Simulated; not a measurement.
The numbers below are computed, except where a source is named.
All-electron atom: the fermium ion Fm3+ in [Rn] 5f11.

Code: a radial shooting solver on a logarithmic mesh with Libxc functionals. Model: scalar-relativistic Kohn-Sham, LDA (Slater exchange, Perdew-Wang correlation), spin-unpolarised, spherical densities, point nucleus.

Energy parts (hartree):
part                       energy
total                 -34715.1269
kinetic                42650.8856
electron-nucleus      -89487.3552
Hartree                12654.7061
exchange-correlation    -533.3634

Orbitals (lengths in bohr, moments of r in powers of bohr; r(max) is where P^2 peaks):
orbital  occ.  eigenvalue (hartree)       <r^4>    r(max)      <r>   <1/r>
1s          2             -5252.239   1.230e-07  0.006893  0.01197   144.9
2s          2             -1015.787  0.00001613   0.04217  0.05023   34.14
2p          6             -814.7422  0.00001626   0.03709  0.04812   26.90
3s          2             -263.8886   0.0005683    0.1202   0.1300   12.45
3p          6             -209.2190   0.0007317    0.1254   0.1364   10.45
3d         10             -168.2211   0.0005722    0.1029   0.1247   9.591
4s          2             -71.15077     0.01103    0.2666   0.2792   5.453
4p          6             -53.38331     0.01615    0.2896   0.3050   4.664
4d         10             -37.77653     0.01981    0.2921   0.3151   4.207
4f         14             -21.98059     0.02009    0.2494   0.3047   3.869
5s          2             -17.22627      0.1783    0.5418   0.5655   2.529
5p          6             -11.51079      0.3055    0.6080   0.6427   2.141
5d         10              -6.15484      0.5861    0.6777   0.7418   1.799
5f         11              -1.29008       3.736    0.8203    1.061   1.251
6s          2              -3.30570       4.165     1.132    1.236   1.077
6p          6              -1.96271       10.73     1.376    1.549  0.8336

The highest occupied level is 5f at -35.105 eV. The density falls to 0.001 e/bohr^3 at r = 3.30 bohr.

Time and hardware: the run behind this took 0.26 s of wall time on one thread (processor not recorded).
